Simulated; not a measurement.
Species: Rg. Configuration: [Rn] 5f14 6d10 7s1 (a chosen configuration; the ground configuration is not known).

Calculated with a radial shooting solver on a logarithmic mesh with Libxc functionals: scalar-relativistic Kohn-Sham, LDA (Slater exchange, Perdew-Wang correlation), spin-unpolarised, spherical densities, finite nucleus; Fermi nuclear charge, rms radius 6.05 fm (estimated from 0.836 A^(1/3) + 0.57 fm).

Energy parts (eV):
| part | energy |
|---|---|
| total | -1245180.87 |
| kinetic | 1633980.49 |
| electron-nucleus | -3306968.33 |
| Hartree | 445484.96 |
| exchange-correlation | -17677.98 |

Orbitals (lengths in bohr, moments of r in powers of bohr):
orbital  occ.  eigenvalue (eV)   <1/r>       <r>      <r^4>
1s          2        -187345.5   182.5  0.009989  6.610e-08
2s          2        -37959.98   43.11   0.04193  8.096e-06
2p          6        -28727.09   30.98   0.04206  9.649e-06
3s          2        -10140.45   15.40    0.1094  0.0002880
3p          6        -7673.996   12.12    0.1187  0.0004216
3d         10        -6143.433   10.92    0.1095  0.0003395
4s          2        -2873.294   6.738    0.2334   0.005390
4p          6        -2074.811   5.499    0.2613   0.008679
4d         10        -1492.705   4.922    0.2699    0.01056
4f         14        -947.5977   4.565    0.2564   0.009666
5s          2        -732.9736   3.193    0.4611    0.07840
5p          6        -467.1982   2.616    0.5330     0.1430
5d         10        -256.2461   2.229    0.6028     0.2483
6s          2        -126.3458   1.437    0.9502      1.423
5f         14         -63.3048   1.780    0.7302     0.6571
6p          6         -56.4613   1.099     1.197      3.800
7s          1          -8.6135  0.4944     2.568      90.43
6d         10          -6.6139  0.7036     1.860      32.63

The highest occupied level is 6d at -6.614 eV. The density falls to 0.001 e/bohr^3 at r = 4.35 bohr. The electron density at the nucleus is 3.678e+07 e/bohr^3 (large components only). Summed over all electrons, <r^2> = 78.20 bohr^2, which gives a Langevin (diamagnetic) susceptibility term of -61.9 x 10^-6 cm^3/mol.

The calculation behind this took 0.29 s of wall time on one thread (processor not recorded).
